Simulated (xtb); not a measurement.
xtb input (GFN2-xTB):

```bash
xtb mol.xyz --gfn 2 --ohess tight --chrg 0 --uhf 3
```
mol.xyz:
```
3

Ti    -0.86056284    -0.56812746    -0.73980195
O      0.51523664    -0.17379920     0.31492440
H      0.35773349     0.75794690     0.42627812
```

End of the output:

```
optimized geometry written to: xtbopt.xyz

           -------------------------------------------------
          | TOTAL ENERGY               -5.937276697222 Eh   |
          | TOTAL ENTHALPY             -5.923630921173 Eh   |
          | TOTAL FREE ENERGY          -5.951482300420 Eh   |
          | GRADIENT NORM               0.000058598236 Eh/α |
          | HOMO-LUMO GAP               0.208835916985 eV   |
           -------------------------------------------------

------------------------------------------------------------------------
------------------------------------------------------------------------
 total:
 SCF:
 ANC optimizer:
 analytical hessian:
```
